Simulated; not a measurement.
Dispersion coefficients C6 (hartree bohr^6) between ground-configuration atoms and ions, from the Casimir-Polder integral (3/pi) of alpha_A(iw) alpha_B(iw). All-electron calculation, scalar-relativistic Kohn-Sham, LDA (Slater exchange, VWN5 correlation), spin-polarised, spherical densities, finite nucleus; open shells are filled with parallel spins first (spin-orbit coupling, left out, can overturn this in heavy ions); Fermi nuclear charge, rms radius of each element as measured or else 0.836 A^(1/3) + 0.57 fm. Program: a radial shooting solver on a logarithmic mesh with Libxc functionals. Response by self-consistent Sternheimer equations with the Hartree and adiabatic LDA kernel, the relativistic mass of each level held fixed and spin-orbit coupling left out. For heavy and open-shell atoms this level of theory can miss by tens of per cent.

C6,Hg3+,Fm,Sb,At,Es+,Ra+,Sr+
Hg3+,33.75,,,,,,
Fm,160.5,1503,,,,,
Sb,108.5,853.5,518.3,,,,
At,114.8,822.5,512.4,513.2,,,
Es+,98.35,769.6,458.2,452.0,411.1,,
Ra+,138.4,1257,716.2,692.9,646.9,1055,
Sr+,100.5,996.6,553.6,529.3,502.6,834.7,666.7

Static polarisabilities (bohr^3): Hg3+ ([Xe] 4f14 5d9) 5.741, Fm ([Rn] 5f12 7s2) 109.2, Sb ([Kr] 4d10 5s2 5p3) 47.25, At ([Hg] 6p5) 41.42, Es+ ([Rn] 5f11 7s1) 47.01, Ra+ ([Rn] 7s1) 94.58, Sr+ ([Kr] 5s1) 80.97. The combination rule 2 Ca Cb / ((alpha_b/alpha_a) Ca + (alpha_a/alpha_b) Cb) gives 842.8 for Fm-Sb, against 853.5 from the integral.

Time and hardware: 7 timed runs behind this took 2.7 to 7 s of wall time each (median 6 s), on one thread (processor not recorded).
